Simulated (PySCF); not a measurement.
**Finite-field polarisability of Cu⁺ (copper, charge +1)**

[Ar] 3d10, closed-shell 1S. Calculation: PySCF 2.14, in ANO-RCC-VTZP (6s5p3d2f1g, 59 functions); scalar relativity by spin-free X2C-1e. Frozen: [Ar]. Energy changes in a uniform field (μhartree):

```
axis  F (au)        HF       MP2      CCSD   CCSD(T)
   x  0.0066  -100.960  -136.852  -121.564  -128.889
   x  0.0132  -404.202  -548.305  -487.040  -516.483
```

Q: Derive α along x at CCSD(T) from the two fields.

A: With ΔE = −αF²/2 − γF⁴/24, α = −(16 ΔE(F) − ΔE(2F))/(6F²) = 5.914 bohr³.

Q: And the mean polarisability at each level?

A: HF 4.634, MP2 6.280, CCSD 5.578, CCSD(T) 5.914 bohr³.

The basis has no added diffuse functions, which lowers α.
